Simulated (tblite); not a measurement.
Species: C₆H₇NO (charge +1 and doublet state).
SMILES with atom numbers: `[CH3:1][C:2](=[O:3])[C:4]1=[CH:5][NH:6][CH:7][CH+:8]1` (hydrogens: H9, H10, H11 on C1; H12 on C5; H13 on N6; H14 on C7; H15 on C8)

Geometry (GFN2-xTB, Å), atoms numbered from 1 in this order:
```
atom  x, y, z in Å
C1    -2.3562    0.4537    0.0126
C2    -1.3725   -0.6661    0.2385
O3    -1.7066   -1.7895    0.4862
C4     0.0458   -0.2862    0.1338
C5     1.1036   -1.2045    0.3161
N6     2.2567   -0.5427    0.1547
C7     2.0067    0.7597   -0.1236
C8     0.6269    0.9563   -0.1446
H9    -3.3672    0.0651    0.1133
H10   -2.2095    0.8647   -0.9849
H11   -2.1810    1.2389    0.7463
H12    1.0420   -2.2528    0.5451
H13    3.1797   -0.9525    0.2288
H14    2.7908    1.4749   -0.2901
H15    0.1365    1.8891   -0.3390
```

All values are computed: GFN2-xTB (tblite) harmonic vibrations without scaling, gas phase. Errors from tens to a few hundred cm⁻¹ against measured bands are possible. One conformer, not necessarily the lowest. Open shells enter through the occupations alone, without spin polarisation, and single modes of such species can be off by tens of per cent.

Harmonic wavenumbers (cm⁻¹): 60.4, 123.0, 176.5, 182.7, 332.8, 405.9, 459.4, 526.8, 584.3, 617.3, 693.9, 711.8, 796.2, 825.3, 831.9, 883.4, 940.7, 957.4, 1023.3, 1049.7, 1076.8, 1087.8, 1169.4, 1224.1, 1282.4, 1319.9, 1347.5, 1395.9, 1398.9, 1411.3, 1447.1, 1710.4, 3024.5, 3024.7, 3055.0, 3147.4, 3150.9, 3182.3, 3401.4.

A = 4886, B = 1565, C = 1194 MHz; mass 109.053 u (most abundant isotopes); point group Cs, symmetry number 1; spin multiplicity 2.

Task: Zero-point energy?

Result: ½Σν̃ = 25020 cm⁻¹ = 71.54 kcal/mol.

Task: Give the ideal-gas entropy at 500 K and 1 bar in the rigid-rotor, harmonic-oscillator model (classical rotation).

Result: Translation 42.57, rotation 29.50, vibration 34.40, spin (R ln 2) 1.38: S = 107.8 cal/(mol K).

Task: And Cp and H(500 K) − H(0)?

Result: Cp = 46.30 cal/(mol K), of which vibrations give 38.35 (their classical limit is 39 R = 77.5); H(500 K) − H(0) = 13.35 kcal/mol without the zero-point energy, 9.38 from vibrations.

Task: How do the functions run with temperature in this model?

Result: 
```tsv
T (K)	S (cal/(mol K))	Cp (cal/(mol K))	H − H(0) (kcal/mol)	G − H(0) (kcal/mol)	ln q(vib)
100	65.4	14.5	1.09	-5.45	0.90
200	77.7	22.0	2.90	-12.63	2.48
300	88.2	30.9	5.54	-20.93	4.19
800	132.9	60.0	29.52	-76.82	13.48
1000	147.0	65.7	42.12	-104.84	17.03
```

q(vib) and H(0) count from the zero-point level.

Task: Blend soft modes into free rotors: weight 1/[1 + (100 cm⁻¹/ν̃)⁴] for the oscillator and the rest for a rotor with moment μB/(μ + B), μ = h/(8π²ν), B = 10⁻⁴⁴ kg m². What vibrational entropy results?

Result: 32.63 cal/(mol K) in place of 34.40, which changes −T·S at 500 K by +0.89 kcal/mol.

Task: Which modes carry the vibrational entropy at 500 K?

Result: 60.4 cm⁻¹: 5.47; 123.0 cm⁻¹: 4.06; 176.5 cm⁻¹: 3.35; 182.7 cm⁻¹: 3.29; 332.8 cm⁻¹: 2.15; 405.9 cm⁻¹: 1.79 cal/(mol K); the other 33 give 14.30 together.

Task: What must be added to the electronic energy to get the Gibbs energy at 500 K and 1 bar?

Result: ZPE + [H(500 K) − H(0)] − T·S = 71.54 + 13.35 − 53.92 = 30.97 kcal/mol.

Hindered rotation and anharmonicity are outside this model. Other conformers, if any are populated, would add a mixing term that is left out.

Time and hardware: the GFN2-xTB harmonic vibrations run behind this (15 atoms in its input) took 0.73 s of wall time on one thread of Arm Neoverse N1. The host was shared with other jobs.
